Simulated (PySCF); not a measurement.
**From computed data to an observable: oscillator strength and radiative lifetime**

C4H4BN, SMILES C#CB1C=NC1.

Coordinates come from a B3LYP-D3(BJ)/def2-SVP optimisation. This is a generated structure with no PubChem entry under its InChIKey; it may be hypothetical.

TDA-PBE/def2-SVPD run with PySCF 2.14.0 puts the first singlet state with f over 0.02 at 3.47 eV (vertical), with the transition dipole (0.656, -0.194, -0.078) in atomic units.

**Question.** Find the oscillator strength, the wavelength and the radiative lifetime that this transition would have in vacuum if emission retraced absorption.

**Answer.** 
|μ|² = 0.4741 au, so |μ| = 1.75 D. ΔE = 3.47/27.211 = 0.1275 hartree. f = (2/3) ΔE |μ|² = 0.040 (the program prints 0.040).
λ = 1239.84/3.47 = 357 nm; ν = 27987 cm⁻¹.
Einstein's coefficient A = 0.6670 ν² f s⁻¹ (ν in cm⁻¹) = 2.1e7 s⁻¹, so τ = 1/A = 47 ns. This state is S1. The figure is the radiative limit of this one transition; relaxation, internal conversion, crossing to triplets and a medium change what is measured.
